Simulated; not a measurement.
Series AlCl2X: PBE0-D4/def2-TZVP single points on relaxed structures, gas phase. Core potentials for I, no spin–orbit coupling. Binding counts from free atoms in the multiplicity of their measured ground term, without zero-point energy. A dash marks a value that wasn't run or was left out as unsound. The structures are stationary points that may keep the symmetry of their start. Remarks come from the PBE and PBE0 runs and from stability tests at other levels; not every state was tested. HOMO above LUMO (over both spins in singlets and doublets, within one spin in higher multiplets; at PBE or PBE0), or a gap under 0.15 eV within one spin, warns that the state may not be the lowest or that an electron is smeared out.

```csv
species,atoms,state,geometry,HOMO (eV),LUMO (eV),gap (eV),vertical IE (eV),vertical triplet (eV),binding per atom (eV),point group (within 0.1 Å),remarks
AlCl2I (AlICl2),4,singlet,PBE0-D4/def2-SVP,-8.23,-1.56,6.67,10.33,5.20,3.03,C2v,–
AlCl2Br (AlBrCl2),4,singlet,B3LYP-D4/def2-SVP,-8.98,-1.48,7.50,11.05,5.90,3.20,C2v,–
AlCl2H (AlHCl2),4,singlet,PBE0-D4/def2-TZVP,-9.31,-1.43,7.88,11.50,5.98,3.00,C2v,"gap within one spin near zero at PBE or PBE0 (+1 doublet), HOMO above LUMO (+1 doublet), gap within one spin near zero at PBE or PBE0 (triplet)"
AlCl2(CN) (AlCNCl2),5,singlet,r2SCAN-D4/def2-SVP,-9.87,-2.38,7.49,11.87,5.30,4.26,C2v,"gap within one spin near zero at PBE or PBE0 (+1 doublet), gap within one spin near zero at PBE or PBE0 (triplet)"
AlCl2(OH) (AlCl2OH),5,singlet,PBE0-D4/def2-TZVP,-9.31,-0.97,8.34,11.49,–,3.66,Cs,"gap within one spin near zero at PBE or PBE0 (+1 doublet), gap within one spin near zero at PBE or PBE0 (triplet)"
AlCl2(CCH) (C2HAlCl2),6,singlet,PBE0-D4/def2-SVP,-8.65,-1.72,6.93,10.71,4.52,4.23,C2v,–
AlCl2(NCS) (AlCSNCl2),6,singlet,PBE-D4/def2-SVP,-7.79,-1.85,5.95,9.84,4.05,4.24,C2v,–
AlCl2(NH2) (AlNCl2H2),6,singlet,PBE0-D4/def2-SVP,-8.01,-0.65,7.37,10.30,5.58,3.48,C2v,"gap within one spin near zero at PBE or PBE0 (+1 doublet), gap within one spin near zero at PBE or PBE0 (triplet)"
AlCl2Me (CH3AlCl2),7,singlet,PBE0-D4/def2-SVP,-8.88,-0.91,7.98,10.91,6.14,3.63,–,"gap within one spin near zero at PBE or PBE0 (+1 doublet), HOMO above LUMO (+1 doublet), gap within one spin near zero at PBE or PBE0 (triplet)"
AlCl2(SiH3) (AlSiH3Cl2),7,singlet,PBE0-D4/def2-SVP,-8.35,-1.90,6.45,10.26,4.34,3.02,Cs,–
```

Estimate the rows for AlCl2F (singlet, r2SCAN-D4/def2-TZVP geometry); AlCl2(NCO) (AlCNCl2O) (singlet, PBE-D4/def2-SVP geometry); AlCl2(OMe) (CH3AlCl2O) (singlet, r2SCAN-D4/def2-SVP geometry); AlCl2(SMe) (CH3AlCl2S) (singlet, r2SCAN-D4/def2-SVP geometry).


```
               species  atoms    state             geometry  HOMO (eV)  LUMO (eV)  gap (eV)  vertical IE (eV)  vertical triplet (eV)  binding per atom (eV)  point group (within 0.1 Å)                                                                                                            remarks
                AlCl2F      4  singlet  r2SCAN-D4/def2-TZVP      -9.64      -1.32      8.31             11.91                      –                   3.72                         C2v                                                                                                                  –
 AlCl2(NCO) (AlCNCl2O)      6  singlet      PBE-D4/def2-SVP      -9.04      -1.41      7.64             11.02                   5.93                   4.61                         C2v                                                                                                                  –
AlCl2(OMe) (CH3AlCl2O)      8  singlet   r2SCAN-D4/def2-SVP      -8.63      -0.93      7.70             10.76                   6.15                   3.83                          Cs  gap within one spin near zero at PBE or PBE0 (+1 doublet), gap within one spin near zero at PBE or PBE0 (triplet)
AlCl2(SMe) (CH3AlCl2S)      8  singlet   r2SCAN-D4/def2-SVP      -7.60      -0.95      6.65              9.67                   5.07                   3.61                           –  gap within one spin near zero at PBE or PBE0 (+1 doublet), gap within one spin near zero at PBE or PBE0 (triplet)
```

The gap (eV) runs from 5.95 (AlCl2(NCS)) to 8.34 (AlCl2(OH)). The vertical IE (eV) runs from 9.67 (AlCl2(SMe)) to 11.91 (AlCl2F). The vertical triplet (eV) runs from 4.05 (AlCl2(NCS)) to 6.15 (AlCl2(OMe)).

Wall times, where recorded: B3LYP-D4/def2-SVP relaxation (4 atoms), 4.5 s on 4 threads; PBE0-D4/def2-SVP relaxation (5 runs, 4 to 7 atoms), 3.5 to 6 s each on 4 threads; r2SCAN-D4/def2-TZVP relaxation (4 atoms), 4.7 s on 4 threads; PBE0-D4/def2-TZVP single point (42 runs, 4 to 8 atoms), 0.85 to 50 s each on 2 to 4 threads; PBE-D4/def2-SVP relaxation (2 runs, 6 atoms), 6.5 to 7 s each on 2 to 4 threads; r2SCAN-D4/def2-SVP relaxation (3 runs, 5 to 8 atoms), 7.5 to 38 s each on 4 threads; PBE0-D4/def2-TZVP relaxation (2 runs, 4 to 5 atoms), 3 to 25 s each on 4 threads. They ran on various AMD EPYC, Arm Neoverse and Intel Xeon processors. Launch command of the longest: `dft run in.yaml --threads 4 --pin off --events-out ev --progress --plain --max-ram 4787MiB`. This isn't a like-for-like benchmark. The hosts were shared with other jobs. The program was a development build.
